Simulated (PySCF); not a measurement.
Isomers of C4H10FNSi3, one GFN2-xTB conformer each. Single-point energies are computed at PBE0/pcSseg-1 (PySCF, gas phase, no added dispersion term), electronic only.

Question: Rank them by PBE0/pcSseg-1 energy, lowest first (kcal/mol).
A. `[N:1]#[C:2][C@@H:3]1[CH2:4][SiH2:5][SiH2:6][C@@H:7]([F:8])[SiH2:9]1` with C2–C3–C4–Si5 169°, C3–C4–Si5–Si6 58°, C4–Si5–Si6–C7 -45°, Si5–Si6–C7–F8 -71°
B. `[CH3:1][SiH2:2][SiH2:3]/[C:4](=[CH:5]\[F:6])[SiH2:7][C:8]#[N:9]` with C1–Si2–Si3–C4 138°, Si2–Si3–C4–C5 -70°, Si3–C4–Si7–C8 56°

Answer: A (0.0), B (1.7).

As drawn, the higher has a C=C bond outside aromatic rings, which the lower lacks. Neighbours under 2.5 kcal/mol apart (N#C[C@@H]1C[SiH2][SiH2][C@@H](F)[SiH2]1 and C[SiH2][SiH2]/C(=C\F)[SiH2]C#N) can change places with a better method, another conformer or zero-point energy. GFN2-xTB itself gives, in the same order: 0.0, 24.0. Both levels put the same isomer lowest.

Q: Which frontier levels, dipoles and rotational constants go with these structures?

A: 
| SMILES | HOMO (eV, PBE0/pcSseg-1) | LUMO (eV) | dipole (D) | A, B, C (MHz) |
| --- | --- | --- | --- | --- |
| N#C[C@@H]1C[SiH2][SiH2][C@@H](F)[SiH2]1 | -8.43 | -0.58 | 4.07 | 1411, 755.4, 566.4 |
| C[SiH2][SiH2]/C(=C\F)[SiH2]C#N | -7.98 | -1.16 | 3.83 | 1489, 488.5, 423.7 |

Time and hardware: of two timed runs behind this (PBE0/pcSseg-1 NMR shielding; inputs of 19 atoms), the shorter took 50 s of wall time and the longer 61 s, on one thread of Arm Neoverse V1. The hosts were shared with other jobs.
